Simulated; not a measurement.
All-electron atom: Ar V in [He] 2s2 2p5.5 3s2 3p2 4s0.5 (fractional occupations, a model configuration). Calculated with a radial shooting solver on a logarithmic mesh with Libxc functionals: non-relativistic Kohn-Sham, exchange-only r2SCAN, spin-polarised, spherical densities, point nucleus; open shells are filled with parallel spins first; meta-GGA in the generalised Kohn-Sham scheme.

Local quantities along the radius. ELF = 1/(1 + alpha^2) is the electron localisation function; alpha = (tau - tau_W)/tau_unif compares the Pauli kinetic energy density with that of the uniform gas (summed over spins).

```
   r/bohr * ELF (the largest magnitude, 1, reaches the edge; | marks zero)
 0.006853 |                                                      *
 0.008852 |                                                      *
  0.01143 |                                                      *
  0.01477 |                                                      *
  0.01908 |                                                      *
  0.02465 |                                                      *
  0.03184 |                                                      *
  0.04113 |                                                      *
  0.05312 |                                                     *
  0.06862 |                                                   *
  0.08864 |                                        *
   0.1145 |                   *
   0.1479 |           *
   0.1895 |                    *
   0.2448 |                                      *
   0.3163 |                                              *
   0.4086 |                                             *
   0.5278 |                             *
   0.6817 |     *
   0.8806 |               *
    1.138 |                                            *
    1.469 |                                           *
    1.898 |              *
    2.452 |    *
    3.167 |                                *
    4.091 |                                                   *
    5.285 |                                                     *
    6.827 |                                                     *
```

On this mesh the ELF has minima near r = 0.15, 0.68, 2.5 bohr, which separate the shells, and maxima near 0.36 (0.86), 1.3 (0.86).

Timing: the run behind this took 0.1 s of wall time on one thread (processor not recorded).
